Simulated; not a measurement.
Values are calculated unless marked as measured or tabulated.
Q: Isoelectronic series with 36 electrons, all held in the configuration [Kr], which need not be the ground one along the series. Level of theory: Dirac Kohn-Sham, PBE, spin-unpolarised, spherical densities, point nucleus (a radial shooting solver on a logarithmic mesh with Libxc functionals). Total energies (hartree) and mean radii <r> (bohr):

ion,E (hartree),4p3/2,4p1/2,4s1/2,3d5/2
Kr,-2790.47967,1.962,1.914,1.572,0.5575
Nb5+,-3815.23845,1.236,1.212,1.123,0.4336
Pd10+,-5018.12987,0.9415,0.9213,0.8835,0.3565
Sb15+,-6403.01100,0.7679,0.7489,0.7308,0.3033
Ba20+,-7975.0678,0.6506,0.6319,0.6235,0.2641
Pm25+,-9740.6851,0.5651,0.5462,0.5431,0.2340
Dy30+,-11707.5738,0.4997,0.4802,0.4803,0.2101
Lu35+,-13885.0122,0.4479,0.4276,0.4297,0.1907
Os40+,-16284.2000,0.4057,0.3845,0.3878,0.1745
Tl45+,-18918.7551,0.3706,0.3483,0.3525,0.1608
Pa55+,-24965.0929,0.3154,0.2906,0.2956,0.1390
Cm60+,-28424.3606,0.2932,0.2670,0.2722,0.1301
Md65+,-32217.9162,0.2738,0.2459,0.2512,0.1223
Sg70+,-36392.5188,0.2566,0.2268,0.2322,0.1154

Estimate the row of Rn50+.

A: E (hartree) -21805.4208; 4p3/2 0.3408; 4p1/2 0.3174; 4s1/2 0.3221; 3d5/2 0.1491.

Run times: 15 timed runs behind this took 0.1 to 0.11 s of wall time each (median 0.1 s), on one thread (processor not recorded).
